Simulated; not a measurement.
Reactions of C₂H₈BFSi, SMILES `BC(C)(F)[SiH3]`.

Program: an electronic-structure code. Geometries: PBE0-D4/def2-TZVP. ΔE: electronic, gas phase. CBS: MP2 limit from def2 TZ/QZ plus the TZ coupled-cluster correction, frozen cores. This one scheme is used for every species, atoms too. DFT in def2-TZVPP. B3LYP here is the variant with VWN-RPA as its local correlation; programs differ in this. Open shells (•) are unrestricted, without spin–orbit coupling. Spin–orbit coupling would lower the free atoms: a little for B, C, F, Si. Bonds to Ga, Se are less sure, by a few kJ/mol each and by 10 to 20 or more in all where they break to atoms, as the def2 sets lack core-valence functions. Scalar relativity is left out up to krypton. Each species was taken in one conformer, which may not be the lowest.

```
                                                                          reaction  CCSD(T)/CBS(def2) (kcal/mol)
                                                 `BC(C)(F)[SiH3]` → `B[Si](C)(C)F`                             ?
                                    `BC(C)(F)[SiH3]` → B• + 2 C• + F• + 8 H• + Si•                        1095.3
                              `BC(C)(F)[SiH3]` → `BC(F)[SiH3]` + `[CH2]` (triplet)                         105.1
                    `BC(C)(F)[SiH3]` + `CC(O)[SeH]` → `B[Se]C(C)O` + `CC(F)[SiH3]`                             ?
                             `BC(C)(F)[SiH3]` + SiH₄ → `BC(F)([SiH3])[SiH3]` + CH₄                         -12.3
                                 `BC(C)(F)[SiH3]` + `OCO` → `OCO[SiH3]` + `BC(C)F`                         -19.8
`BC(C)(F)[SiH3]` + `[CH3][Ga]([CH3])[OH]` → `[CH3][Ga]([CH3])[O][SiH3]` + `BC(C)F`                         -27.2
```

Problem. Fill in the missing values. (An estimate is asked.)

Solution. The calculation gave: `BC(C)(F)[SiH3]` → `B[Si](C)(C)F`: -60.9 kcal/mol; `BC(C)(F)[SiH3]` + `CC(O)[SeH]` → `B[Se]C(C)O` + `CC(F)[SiH3]`: -25.1 kcal/mol.

Largest T1 diagnostic: 0.014, for B•.

Wall-clock times of runs on species here (3 to 14 atoms): PBE0-D4/def2-TZVPP single point (15 runs), 0.25 to 4.6 s each on 2 to 4 threads, plus one NVIDIA H100 GPU for one of the runs; PBE0-D4/def2-TZVP vibrational analysis (10 runs), 1.7 s to 3.2 min each on 2 to 4 threads, plus one NVIDIA H100 GPU for one of the runs. They ran on various AMD EPYC and Arm Neoverse processors (where recorded). Some hosts and some GPUs were shared, so the times are rough. The program was a development build.
